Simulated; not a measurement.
Reactions of BClH₄SeSi, SMILES `B[Se][SiH2]Cl`.

Computed with an electronic-structure code on PBE0-D4/def2-TZVP structures; ΔE is electronic, products minus reactants. CCSD(T)/CBS is the MP2 limit (def2-TZVPP, def2-QZVPP) plus CCSD(T) − MP2 in def2-TZVPP, frozen cores. This one scheme is used for every species. def2 core potentials past Kr. For Ge, I, Se outer-core shells are correlated without core-valence functions, which leaves a few kJ/mol of doubt a bond. Scalar relativity is left out up to krypton. One conformer a species, not always the lowest.

Task: Order these by ΔE at CCSD(T)/CBS, lowest first. (Estimate.)
A. `B[Se][SiH2]Cl` + `CC(C)I` → `B[Se][SiH2]C` + `CC(Cl)I`
B. `B[Se][SiH2]Cl` + `N[SiH2][SiH2][SiH3]` → `B[Se][SiH2][SiH3]` + `N[SiH2][SiH2]Cl`
C. `B[Se][SiH2]Cl` + CH₄ → `C[Se][SiH2]Cl` + BH₃
D. `B[Se][SiH2]Cl` + `C[O][AlH][NH2]` → `B[NH][AlH][O]C` + `Cl[SiH2][SeH]`
E. `B[Se][SiH2]Cl` + `O[SiH2]S` → `O[SiH2]S[SiH2]Cl` + `B[SeH]`
F. `B[Se][SiH2]Cl` + `C[NH][GeH3]` → `B[N](C)[GeH3]` + `Cl[SiH2][SeH]`
G. `B[Se][SiH2]Cl` + `BC` → `CB[SiH2]Cl` + `B[SeH]`

Result: F (-65.0 kJ/mol), D (-31.4 kJ/mol), E (-10.9 kJ/mol), B (+4.7 kJ/mol), G (+75.6 kJ/mol), A (+126.3 kJ/mol), C (+145.5 kJ/mol).

Largest T1 diagnostic: 0.014, for `B[Se][SiH2][SiH3]`.

Wall-clock times of runs on species here: PBE0-D4/def2-TZVP vibrational analysis (14 runs), 1.7 s to 3.3 min each. They ran on 2 to 4 threads of various AMD EPYC, Arm Neoverse and Intel Xeon processors (where recorded), plus one NVIDIA H100 GPU for one of the runs. Some shared hosts and GPUs; development build.
